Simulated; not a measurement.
Reactions of H3OSb, SMILES `[OH][SbH2]`.

Gas-phase electronic energies from the program, PBE0-D4/def2-TZVP geometries. CCSD(T)/CBS is the MP2 limit (def2-TZVPP, def2-QZVPP) plus CCSD(T) − MP2 in def2-TZVPP, frozen cores. This one scheme is used for every species. Functionals use def2-TZVPP. Elements past krypton have def2 core potentials. For Sb, Te outer-core shells are correlated without core-valence functions, which leaves a few kJ/mol of doubt a bond. Each species was taken in one conformer, which may not be the lowest. Close contacts that the SMILES don't draw, and that count in the energies: O···B 1.67 Å in `BC(O)CC`; O···B 1.68 Å in `BCO`.

```
                                             reaction  PBE0-D4 (kJ/mol)  MP2/CBS(def2) (kJ/mol)  ωB97M-V (kJ/mol)
            `[OH][SbH2]` + H₂Te → `[SbH2][TeH]` + H₂O               -96                    -103               -84
 `[OH][SbH2]` + `BC(O)CC` → `C[CH2][SbH][OH]` + `BCO`                -2                     -16                -2
       `[OH][SbH2]` + `C=C=N` → `C=C=[N][SbH2]` + H₂O               -15                     -24               -10
`[OH][SbH2]` + dimethyl ether → `CO[CH2][SbH2]` + H₂O                22                      17                27
  `[OH][SbH2]` + `N[SiH3]` → `[SiH3][NH][SbH2]` + H₂O                 1                      -5                 4
        `[OH][SbH2]` + `CCS` → `C[CH](S)[SbH2]` + H₂O                19                       6                25
```

Give the CCSD(T)/CBS values in the same order. (Best estimate.)

The calculation gave: -93, -10, -16, 20, -1, 14 kJ/mol.

Largest T1 diagnostic: 0.015, for `C=C=[N][SbH2]`.

Wall times of runs on species here (3 to 14 atoms): PBE0-D4/def2-TZVPP single point (15 runs), 0.2 to 4.1 s each; wB97M-V/def2-TZVPP single point (15 runs), 0.55 to 18 s each; CCSD(T)/def2-TZVPP single point (15 runs), 0.3 s to 4.6 min each; PBE0-D4/def2-TZVP vibrational analysis (11 runs), 0.8 s to 2.7 min each. They ran on 2 to 4 threads of various Arm Neoverse and Intel Xeon processors (where recorded). Some hosts were shared with other jobs. The program was a development build.
